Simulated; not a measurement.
Reactions of C₂H₈GeO, SMILES `C[CH](O)[GeH3]`.

Calculated with an electronic-structure code (gas phase, PBE0-D4/def2-TZVP geometries, no zero-point term in ΔE). CBS: MP2 limit from def2 TZ/QZ plus the TZ coupled-cluster correction, frozen cores. This one scheme is used for every species. Triplets are unrestricted, without spin–orbit coupling. Elements past krypton have def2 core potentials. For Ga, Ge, In outer-core shells are correlated without core-valence functions, which leaves a few kJ/mol of doubt a bond. Scalar relativity is left out up to krypton. One conformer a species, not always the lowest. Close contacts that the SMILES don't draw, and that count in the energies: Ga···S 2.65 Å in `F[SiH](S)[O][GaH2]`; Ga···O 2.32 Å in `C[CH](O)[GaH2]`.

Task: Order these by ΔE at CCSD(T)/CBS, lowest first. (Best estimate.)
A. `C[CH](O)[GeH3]` → `[CH2]` (triplet) + `O[CH2][GeH3]`
B. `C[CH](O)[GeH3]` + `CO[SiH](O)F` → `CO[SiH](F)[O][GeH3]` + ethanol
C. `C[CH](O)[GeH3]` + `C=CF` → `C=[C](F)[GeH3]` + ethanol
D. `C[CH](O)[GeH3]` + `[CH3][In]([NH2])[Cl]` → `C[NH][In]([CH3])[Cl]` + `O[CH2][GeH3]`
E. `C[CH](O)[GeH3]` + `F[SiH](S)[O][GaH2]` → `F[SiH](S)[O][GeH3]` + `C[CH](O)[GaH2]`
F. `C[CH](O)[GeH3]` + H₂ → `C[CH2][GeH3]` + H₂O
G. `C[CH](O)[GeH3]` + `BN` → `BNC(C)O` + GeH₄
H. `C[CH](O)[GeH3]` → `[GeH2]` + ethanol

Result: F (-1.20 eV), B (-0.68 eV), C (-0.10 eV), G (+0.01 eV), D (+0.57 eV), E (+0.70 eV), H (+1.49 eV), A (+4.64 eV).

Largest T1 diagnostic: 0.013, for `F[SiH](S)[O][GaH2]`.

Wall times of runs on species here (2 to 13 atoms): PBE0-D4/def2-TZVP relaxation (20 runs), 0.15 to 85 s each on 2 to 4 threads, plus one NVIDIA H100 GPU for 3 of the runs; PBE0-D4/def2-TZVP vibrational analysis (18 runs), 0.15 s to 3.2 min each on 2 to 4 threads, plus one NVIDIA H100 GPU for 2 of the runs. They ran on various AMD EPYC, Arm Neoverse and Intel Xeon processors (where recorded). Some hosts and some GPUs were shared with other jobs. The program was a development build.
